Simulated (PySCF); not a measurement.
## [Gd(MeCOO)]2+ at several levels of theory

Computed with PySCF 2.14.0 (density fitting, no spin-orbit coupling) at the geometry relaxed with BP86:

```xyz
8
[Gd(MeCOO)]2+ (singlet in the valence; each metal's 4f electrons, 7 of them, lie in its core potential, out of spins and levels)
Gd    0.0206    0.0000   -0.4989
O     1.0921    0.0000    1.3416
O    -1.1065    0.0000    1.3160
C    -0.0189    0.0000    2.0644
C    -0.0306    0.0000    3.5238
H    -1.0596    0.0000    3.9274
H     0.5513   -0.8808    3.8910
H     0.5513    0.8808    3.8910
```

```json
{"level": "BP86", "basis": "Gd lcecp-1-SVP with ECP53, O def2-SVP, C def2-SVP, H def2-SVP", "state": "singlet", "HOMO (eV)": "-17.90", "gap (eV)": "4.18", "charge on Gd1 (e)": "1.78", "population of f-type functions on Gd1 (polarisation alone where 4f lies in the core)": "0.05", "dipole about the centre of mass (D)": "1.18", "largest force component (eV/Å)": "0.01"}
{"level": "wB97X", "basis": "the same", "state": "singlet", "HOMO (eV)": "-21.64", "gap (eV)": "10.97", "charge on Gd1 (e)": "1.93", "population of f-type functions on Gd1 (polarisation alone where 4f lies in the core)": "0.06", "dipole about the centre of mass (D)": "2.62", "largest force component (eV/Å)": "1.21"}
{"level": "revPBE", "basis": "the same", "state": "singlet", "HOMO (eV)": "-17.76", "gap (eV)": "3.98", "charge on Gd1 (e)": "1.78", "population of f-type functions on Gd1 (polarisation alone where 4f lies in the core)": "0.05", "dipole about the centre of mass (D)": "1.21", "largest force component (eV/Å)": "0.18"}
{"level": "PBE", "basis": "the same", "state": "singlet", "HOMO (eV)": "-17.81", "gap (eV)": "3.96", "charge on Gd1 (e)": "1.77", "population of f-type functions on Gd1 (polarisation alone where 4f lies in the core)": "0.05", "dipole about the centre of mass (D)": "1.14", "largest force component (eV/Å)": "0.10"}
{"level": "BP86", "basis": "Gd lcecp-1-TZVP with ECP53, O def2-TZVP, C def2-TZVP, H def2-TZVP", "state": "singlet", "HOMO (eV)": "-17.82", "gap (eV)": "4.23", "charge on Gd1 (e)": "1.96", "population of f-type functions on Gd1 (polarisation alone where 4f lies in the core)": "0.06", "dipole about the centre of mass (D)": "1.21", "largest force component (eV/Å)": "0.42"}
```

In the lcecp rows the 4f levels are missing from HOMO and gap, and the state counts the valence alone.

Charges are Mulliken's, which hang on the basis. The relaxation used the grid (50, 194), these runs (75, 302) or, all-electron (x2c bases, spin-free X2C Hamiltonian), (99, 590).

What does PBE0 with Gd lcecp-1-SVP with ECP53, O def2-SVP, C def2-SVP, H def2-SVP give here?

state singlet, HOMO (eV) -19.35, gap (eV) 6.34, charge on Gd1 (e) 1.88, population of f-type functions on Gd1 (polarisation alone where 4f lies in the core) 0.06, dipole about the centre of mass (D) 1.93, largest force component (eV/Å) 1.15. Time: 9.4 s on 2 threads of Arm Neoverse N1, with other jobs on the host, from an already converged density.

In the first row's basis the gap widens with exact exchange: 4.0 to 4.2 eV for PBE, revPBE, BP86 (none); 6.3 eV for PBE0 (a fixed share); 11.0 eV for wB97X (rising or full at long range).

An lcecp potential fixes the number of 4f electrons, so in runs with it no electron can move into or out of that shell.
